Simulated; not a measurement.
Computed with an electronic-structure code on PBE0-D4/def2-TZVP structures; ΔE is electronic, products minus reactants. CCSD(T)/CBS adds triple-zeta CCSD(T) − MP2 to the extrapolated MP2 energy (def2 sets, frozen cores). DFT in def2-TZVPP. B3LYP here is the variant with VWN-RPA as its local correlation; programs differ in this. def2 core potentials past Kr. For Sn outer-core shells are correlated without core-valence functions, which leaves a few kJ/mol of doubt a bond. One conformer a species, not always the lowest.

Consider the redistribution: `OC(F)[SiH2]S` + `[NH2][Sn][OH]` → `N[SiH2]C(O)F` + `[OH][Sn][SH]`.

```csv
level,ΔE (kJ/mol),difference from CCSD(T)/CBS
PBE-D4,-48.9,0.4
PBE0-D4,-51.2,-1.9
B3LYP-D4,-55.0,-5.7
B2PLYP,-52.8,-3.5
PBE0,-51.9,-2.6
B3LYP,-56.3,-7.0
MP2/def2-TZVPP,-47.8,1.5
CCSD(T)/def2-TZVPP,-48.3,1.0
MP2/def2-QZVPP,-48.4,0.9
CCSD/CBS(def2),-50.7,-1.4
CCSD(T)/CBS,-49.3,0
```

Largest T1 diagnostic among the species: 0.017.

In def2-TZVPP, CCSD(T) changes the Hartree–Fock value by +11.6 kJ/mol (the triples alone add +1.4 kJ/mol) and MP2 changes it by +12.1 kJ/mol.

CCSD(T)/CBS has its own doubt, a few kJ/mol and more with outer-core shells, so smaller differences from it don't rank the levels.

Wall-clock times of runs on species here (5 to 11 atoms): PBE-D4/def2-TZVPP single point (4 runs), 0.95 to 2.5 s each; CCSD(T)/def2-TZVPP single point (4 runs), 17 s to 3 min each. They ran on 4 threads of Arm Neoverse V1 or Arm Neoverse V2. The hosts were shared with other jobs. The program was a development build.
